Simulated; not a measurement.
Correlation energies from several functionals, in hartree. Species: S14+ [He]; Fr [Rn] 7s1; Ga3+ [Ar] 3d10. Calculated with a radial shooting solver on a logarithmic mesh with Libxc functionals: non-relativistic Kohn-Sham, PBE, spin-polarised, spherical densities, point nucleus. Every spin shell is full or empty, so the densities are truly spherical. Functionals are evaluated on that one density, not self-consistently.

functional       S14+       Fr     Ga3+
PW92         -0.22918  -9.0781  -2.6247
VWN5         -0.23012  -9.1140  -2.6373
PZ           -0.22960  -9.0887  -2.6205
Chachiyo     -0.22716  -8.9815  -2.5864
PBEsol      -0.062537  -6.0040  -1.5834
P86          -0.12056  -6.0369  -1.5686
PW91        -0.065612  -5.7561  -1.5068
AM05         -0.19973  -8.5643  -2.4223
Tao-Mo      -0.033431  -5.2494  -1.3236

Run times: 3 timed runs behind this took 0.06 to 0.27 s of wall time each, on one thread (processor not recorded).
